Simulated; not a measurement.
Problem. All-electron atom: Bh in [Rn] 5f13.5 6d5 7s2 7p0.5 (fractional occupations, a model configuration). Calculated with a radial shooting solver on a logarithmic mesh with Libxc functionals: scalar-relativistic Kohn-Sham, SCAN, spin-unpolarised, spherical densities, finite nucleus; meta-GGA in the generalised Kohn-Sham scheme; Fermi nuclear charge, rms radius 5.97 fm (estimated from 0.836 A^(1/3) + 0.57 fm). Some entries of the table are withheld. Estimate them.

orbital,occ.,eigenvalue (eV),r(max) (bohr)
1s,2,-170035.2,0.005937
2s,2,-33899.24,0.03745
2p,6,-26268.24,(1)
3s,2,-8984.641,0.1076
3p,6,-6928.360,0.1146
3d,10,-5550.811,0.09473
4s,2,-2506.850,(2)
4p,6,-1838.813,0.2629
4d,10,-1311.532,0.2655
4f,14,-804.6474,0.2253
5s,2,(3),0.4792
5p,6,-401.2214,0.5434
5d,10,-213.2805,0.5992
6s,2,-100.3745,0.9762
6p,6,-46.8069,(4)
5f,13.5,-40.8878,0.6824
7s,2,-8.9924,2.361
6d,5,-6.5315,1.623
7p,0.5,(5),3.504

Solution. 
(1) 2p r(max) (bohr): 0.03388
(2) 4s r(max) (bohr): 0.2386
(3) 5s eigenvalue (eV): -619.2890
(4) 6p r(max) (bohr): 1.185
(5) 7p eigenvalue (eV): -1.4933

Cost: the run behind this took 0.18 s of wall time on one thread (processor not recorded).
